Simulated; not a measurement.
Four-centre ligand exchange

Start structure (CH$_{7}$GaO$_{2}$, closed shell), relaxed at PBE0-D4/def2-TZVP:

Ga1  (-0.792, -0.645, -1.108)
O2  (0.319, -1.996, -0.523)
H3  (-0.633, -0.238, -2.613)
H4  (-2.054, -0.438, -0.202)
H5  (1.063, -0.310, 0.203)
O6  (0.617, 0.529, -0.023)
C7  (0.248, 1.241, 1.154)
H8  (0.782, -2.457, -1.223)
H9  (-0.408, 0.642, 1.791)
H10  (1.142, 1.534, 1.708)
H11  (-0.284, 2.136, 0.836)
(Å)

The step: GaH₃O ([OH][GaH2]) + CH₄O ([CH3][OH]) → CH₅GaO ([CH3][O][GaH2]) + H₂O (still joined by a long Ga–O bond); bonds formed: O2–H5; dative contacts that become bonds: Ga1–O6; bonds broken: H5–O6; bonds weakened to dative contacts: Ga1–O2. Computed with an electronic-structure code (basis: def2-TZVPP and def2-QZVPP); correlated methods freeze the cores. Filled d shells of the heavier atoms are correlated. The def2 sets are not built for correlating such inner shells, so the correlated values are less sure here. Extrapolation: Hartree–Fock as exp(−7.88 √X), correlation as X^−2.97. Energies below are by CCSD(T) at an estimated basis limit (MP2 extrapolated from triple and quadruple zeta, plus CCSD(T) − MP2 in triple zeta).

(1) What are the electronic barrier and the energy of the step, from the start structure to the end structure? (Judge from chemistry; the value comes from the calculation.)

No T1 diagnostic of these runs exceeds 0.013.

Results:

(1) The calculation gives: Barrier 8.71 kcal/mol; step energy 3.28 kcal/mol (uphill); reverse barrier, their difference, 5.42 kcal/mol. Barrier and step energy count from the start structure, the reverse barrier from the end structure.

The saddle point: One imaginary mode of 873i cm⁻¹.
```tsv
pair	start (Å)	saddle (Å)	end (Å)
Ga1–O6	2.13	1.96	1.85
O2–H5	1.98	1.20	0.98
Ga1–O2	1.84	1.99	2.14
H5–O6	0.98	1.24	1.89
```

Zero-point energy (harmonic, PBE0-D4): ZPE is 51.17 kcal/mol at the start and 48.67 kcal/mol at the saddle, so the barrier goes from 8.71 to 6.20 kcal/mol.

First-order rate constant out of the start structure at 698 K by transition-state theory, with harmonic vibrational free energies alone and no tunnelling: ΔA‡ = 8.64 kcal/mol, so k = (kB T/h) exp(−ΔA‡/kB T) ≈ 10^10 s⁻¹ (an order of magnitude at best: rotation, the number of equivalent paths and anharmonicity are left out).

Labels in which every atom is bracketed show which atoms are joined, not bond orders.

For scale, one of the runs: CCSD(T)/def2-TZVPP, 239 basis functions, launched by `dft run in.yaml --threads 8 --pin off --events-out ev --progress --plain --max-ram 19148MiB`. Hardware: 8 CPU threads of an Intel Xeon Platinum 8488C, shared host. Wall time 58 s; peak host memory 4.8 GiB.
